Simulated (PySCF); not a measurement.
# Dipole moment and polarisability of cyclo-(Me2SnO)2

Compound: cyclo-(Me2SnO)2, C4H12O2Sn2.
Structure used (PBE0-D3(BJ)/def2-SVP), in Å, numbered top down from 1:
```xyz
20
C4H12O2Sn2 angstrom
Sn    -1.172   -0.770   -0.459
C     -2.548    0.032   -1.892
C     -1.559   -2.747    0.272
O     -0.750    0.523    1.027
Sn     1.171    0.788    0.475
C      1.547    2.764   -0.264
C      2.535   -0.042    1.904
O      0.749   -0.510   -1.008
H     -3.573   -0.300   -1.674
H     -2.499    1.128   -1.849
H     -2.261   -0.308   -2.898
H     -0.679   -3.372    0.066
H     -1.714   -2.687    1.358
H     -2.446   -3.188   -0.204
H      1.764    2.693   -1.339
H      2.392    3.237    0.255
H      0.639    3.365   -0.116
H      2.023   -0.107    2.874
H      2.801   -1.053    1.567
H      3.443    0.569    2.004
```

Level: PBE0/def2-SVPD (PySCF), static field, nuclei fixed, core orbitals frozen in the response. The polarisability tensor in these axes (au):

```
x   133.77  12.61  20.21
y    12.61 138.09 -11.63
z    20.21 -11.63 118.87
```

Task: Diagonalise the tensor; give its mean and Δα, where Δα² is half the sum of the squared differences of the eigenvalues.

Result: Principal values 97.77, 142.78 and 150.16 au; mean 130.24 au = 19.30 Å³ = 21.47 × 10⁻⁴⁰ C²·m²/J; Δα = 49.12 au (38 % of the mean).

Task: What is the dipole moment?

Result: 0.03 D at this geometry.

Task: What molar refraction does this α imply?

Result: Lorentz–Lorenz: R = (4π/3)N_A α = 2.5225 cm³/(mol·Å³) × 19.30 Å³ = 48.7 cm³/mol, in the limit of long wavelengths.

Task: Refractivity n − 1 of an ideal gas of it at 350 K and 1 atm, from the electronic α?

Result: N = p/kT = 2.0968 × 10¹⁹ cm⁻³, so n − 1 = 2π × N × 19.30 × 10⁻²⁴ cm³ = 2543 × 10⁻⁶ at long wavelengths, for an ideal gas.

Task: Find the Langevin capture rate constant for H3+ (3.023 u) meeting this molecule (331.888 u), k = 2.342 × 10⁻⁹ cm³/s × √(α in Å³ / reduced mass in u).

Result: The reduced mass is 3.00 u, so k = 5.94 × 10⁻⁹ cm³/s.

Task: Give the principal axes and the span of the nuclei along them.

Result: Largest value along (0.79, 0.52, 0.32), where the nuclei span 7.32 Å; middle along (-0.26, 0.76, -0.59), 5.08 Å; least along (-0.55, 0.39, 0.74), 2.73 Å. The response follows the extents in order.

Task: What depolarisation ratio follows for Rayleigh scattering of linearly polarised light, taking the static tensor?

Result: ρ = 3Δα²/(45ᾱ² + 4Δα²) = 7237.9/(763330 + 9650.5) = 0.00936.

Geometry: PBE0-D3(BJ)/def2-SVP, one conformer, isolated molecule. Atoms past krypton carry effective core potentials; spin–orbit coupling is left out.

Time and hardware: the TDDFT PBE0/def2-SVPD run behind this (20 atoms in its input) took 2.7 min of wall time on one thread of Intel Xeon Platinum 8375C, with a peak memory of 1.5 GiB. The host was shared with other jobs.
